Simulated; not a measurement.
Values are calculated unless marked as measured or tabulated.
Task: Coherent X-ray form factor from a spherical all-electron density. Code: a radial shooting solver on a logarithmic mesh with Libxc functionals. Model: Dirac Kohn-Sham, PBE, spin-unpolarised, spherical densities, point nucleus.

sin(theta)/lambda (1/angstrom)  f0 (electrons)
0.05                                    48.943
0.1                                     48.774
0.15                                    48.493
0.2                                     48.104
0.25                                    47.611
0.3                                     47.019
0.4                                     45.563
0.5                                     43.793
0.6                                     41.777
0.8                                     37.289
1                                       32.655
1.25                                    27.328
1.5                                     22.978
2                                       17.384

The species is in the configuration that NIST lists as its ground one. Which atom or ion scatters so?

Result: The thorium ion Th41+, [Kr] 4d10 4f3. Extrapolating in s^2 from the first two rows gives f0(0) = 49.0, near the electron count 49; among species with that count, the fall with angle is slower the higher Z, and the table is that of Z = 90; from so few rows the species is fixed only to a neighbour or two.

The run behind this took 0.11 s of wall time on one thread (processor not recorded).
